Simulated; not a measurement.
The seaborgium ion Sg2+, 104 electrons, occupied as [Rn] 5f14 6d3 7s1.

Calculated with a radial shooting solver on a logarithmic mesh with Libxc functionals: Dirac Kohn-Sham, Slater X-alpha with alpha = 0.808, spin-unpolarised, spherical densities, finite nucleus; open shells fill j = l - 1/2 first; Fermi nuclear charge, rms radius 5.97 fm (estimated from 0.836 A^(1/3) + 0.57 fm).

Energy parts (eV):
total: -1111325.94
kinetic: 1498736.47
electron-nucleus: -2993134.39
Hartree: 402825.70
exchange: -19753.72

Orbitals (lengths in bohr, moments of r in powers of bohr; <r^-3> diverges for s and p1/2; r(90%) holds 90 % of the orbital's charge):
orbital	occ.	eigenvalue (eV)	r(90%)	<r>	<r^-3>	<1/r>
1s1/2	2	-165314.5	0.0205	0.01088	-	162.6
2s1/2	2	-32768.71	0.0717	0.04467	-	42.74
2p1/2	2	-31860.17	0.0610	0.03518	-	43.05
2p3/2	4	-23864.47	0.0774	0.04752	60080	26.94
3s1/2	2	-8660.004	0.174	0.1175	-	15.21
3p1/2	2	-8220.420	0.166	0.1091	-	15.19
3p3/2	4	-6309.789	0.197	0.1311	15910	10.90
3d3/2	4	-5613.678	0.174	0.1120	2876	10.81
3d5/2	6	-5264.638	0.182	0.1182	2005	10.09
4s1/2	2	-2405.902	0.362	0.2524	-	6.511
4p1/2	2	-2194.494	0.360	0.2482	-	6.423
4p3/2	4	-1661.236	0.417	0.2892	4544	4.955
4d3/2	4	-1327.953	0.415	0.2812	795.5	4.789
4d5/2	6	-1236.825	0.431	0.2925	536.1	4.535
4f5/2	6	-797.2386	0.417	0.2727	143.2	4.314
4f7/2	8	-770.9872	0.424	0.2780	131.1	4.219
5s1/2	2	-598.6144	0.711	0.5050	-	2.993
5p1/2	2	-507.0472	0.733	0.5159	-	2.887
5p3/2	4	-360.7742	0.851	0.5997	1237	2.315
5d3/2	4	-226.4932	0.931	0.6437	190.7	2.103
5d5/2	6	-205.1709	0.971	0.6708	125.6	1.998
6s1/2	2	-109.7166	1.52	1.077	-	1.276
6p1/2	2	-79.7620	1.68	1.171	-	1.159
6p3/2	4	-53.8997	2.05	1.422	202.6	0.9138
5f5/2	6	-51.7942	1.30	0.8416	21.76	1.560
5f7/2	8	-47.9754	1.34	0.8646	19.39	1.516
7s1/2	1	-21.9783	3.76	2.635	-	0.4826
6d3/2	3	-21.7306	2.95	1.960	16.98	0.6510
6d5/2	0	-19.9059	3.13	2.080	10.50	0.6098

The highest occupied level is 6d3/2 at -21.731 eV. The density falls to 0.001 e/bohr^3 at r = 4.00 bohr. The electron density at the nucleus is 2.049e+07 e/bohr^3. Summed over all electrons, <r^2> = 58.75 bohr^2, which gives a Langevin (diamagnetic) susceptibility term of -46.5 x 10^-6 cm^3/mol. For comparison, the ionisation energy in NIST's Atomic Spectra Database is 25.8 eV (semi-empirical). In exact Kohn-Sham theory the highest level is minus the ionisation energy, but local and semilocal functionals leave it too shallow, through self-interaction and a potential that decays too fast; potentials with the right tail come closer.

Beside tabulated values, note that spin-unpolarised runs miss the spin-polarisation part of the exchange energy of open shells.

The run behind this took 0.27 s of wall time on one thread (processor not recorded).
